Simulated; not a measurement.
The numbers below are computed, except where a source is named.
Bh3+, 104 electrons, occupied as [Xe] 4f14 5d10 5f14 6p6 6d4 7p2 (not the ground configuration). Level of theory: Dirac Kohn-Sham, SOGGA, spin-unpolarised, spherical densities, finite nucleus; open shells fill j = l - 1/2 first; Fermi nuclear charge, rms radius 5.97 fm (estimated from 0.836 A^(1/3) + 0.57 fm) (a radial shooting solver on a logarithmic mesh with Libxc functionals).

Spin-orbit splittings of the eigenvalues, e(l+1/2) - e(l-1/2), with zeta = 2 splitting/(2l+1) and mean radii in bohr:

| shell | occ. | splitting (eV) | zeta (eV) | <r> j=l-1/2 | <r> j=l+1/2 |
|---|---|---|---|---|---|
| 2p | 6 | 8386 | 5591 | 0.03455 | 0.04706 |
| 3p | 6 | 2006 | 1337 | 0.1074 | 0.1297 |
| 3d | 10 | 362.3 | 144.9 | 0.1108 | 0.1171 |
| 4p | 6 | 560.8 | 373.9 | 0.2446 | 0.2860 |
| 4d | 10 | 94.85 | 37.94 | 0.2781 | 0.2894 |
| 4f | 14 | 27.34 | 7.812 | 0.2696 | 0.2749 |
| 5p | 6 | 154.5 | 103.0 | 0.5077 | 0.5916 |
| 5d | 10 | 22.44 | 8.978 | 0.6333 | 0.6598 |
| 5f | 14 | 4.221 | 1.206 | 0.8054 | 0.8248 |
| 6p | 6 | 30.02 | 20.01 | 1.121 | 1.342 |
| 6d | 4 | 2.696 | 1.078 | 1.710 | 1.797 |
| 6f | 0 | 0.1239 | 0.03540 | 3.614 | 3.667 |
| 7p | 2 | 4.964 | 3.310 | 2.662 | 3.123 |

Time and hardware: the calculation behind this took 0.25 s of wall time on one thread of Intel Xeon Platinum 8488C. The host was shared with other jobs.
